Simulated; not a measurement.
Z-matrix (Å, degrees):
```
C
C 1 1.514
H 1 1.091 2 110.9
H 1 1.092 2 111.4 3 120.1
H 1 1.094 2 110.3 3 -120.0
S 2 1.826 1 114.0 3 -56.9
H 2 1.092 1 110.8 3 60.6
H 2 1.092 1 111.5 3 179.8
Si 6 2.131 2 100.9 1 -76.2
C 9 1.865 6 107.5 2 -171.0
H 9 1.490 6 111.9 2 67.9
H 9 1.491 6 108.6 2 -50.0
H 10 1.092 9 110.7 6 -60.2
H 10 1.092 9 110.8 6 60.1
H 10 1.093 9 110.2 6 -179.7
```

The species carries charge 0 and has multiplicity 1.

Task: List the r2SCAN/def2-TZVPP orbital energies in eV. (Best estimate.)

Result: the program gave: Occupied: -2408.61, -1791.11, -274.01, -272.97, -272.76, -213.05, -157.13, -157.03, -156.92, -141.52, -96.42, -96.37, -96.36, -20.83, -18.47, -17.88, -15.51, -12.85, -11.63, -11.09, -10.52, -10.42, -9.93, -9.24, -8.78, -8.38, -8.08, -7.37, -5.81. Lowest empty: -0.32, 0.67, 1.02, 1.32, 1.70, 1.96, 2.40, 2.67.
